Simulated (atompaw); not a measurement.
# u(r) = r·R(r): atom against pseudo-atom (Cm)

Columns: radius, all-electron u(r) and pseudo u(r) of the 6d shell (level -3.40 eV) of curium in the configuration [Xe] 4f14 5d10 5f7 6s2 6p6 6d1 7s1 7p1; LDA (PW92), scalar-relativistic, PAW (atompaw) scheme, atompaw 4.2.0.5.

```csv
r (bohr),all-electron,pseudo
0.100,-0.1105,-0.0107
0.200,0.1305,-0.0762
0.300,0.1446,-0.2117
0.400,-0.0264,-0.3796
0.500,-0.1891,-0.5110
0.600,-0.2656,-0.5470
0.700,-0.2562,-0.4722
0.800,-0.1876,-0.3192
0.900,-0.0871,-0.1437
1.000,0.0245,0.0111
1.100,0.1345,0.1338
1.200,0.2353,0.2353
1.300,0.3238,0.3238
1.400,0.3987,0.3987
1.500,0.4604,0.4604
1.600,0.5098,0.5098
1.700,0.5483,0.5483
1.800,0.5772,0.5772
1.900,0.5978,0.5978
2.000,0.6115,0.6115
2.100,0.6192,0.6192
2.200,0.6221,0.6221
2.300,0.6208,0.6208
2.400,0.6163,0.6163
2.500,0.6090,0.6090
2.600,0.5996,0.5996
```

Problem. How many radial nodes do the two functions have?

Solution. The all-electron 6d function has n − l − 1 = 3; the pseudo-wave has 1, since 1 lower shell of the same l stays in the valence.

Problem. At about which radius was the pseudo-wave matched?

Solution. 1.20 bohr, where the columns begin to agree (steps of 0.10 bohr).

Problem. Is the pseudo-wave norm-conserving?

Solution. No, it belongs to a PAW set: the norm inside the radius is not constrained, and the difference is carried by the augmentation charge.

Run time: the atompaw run behind this took 9.8 s on one thread (processor not recorded).
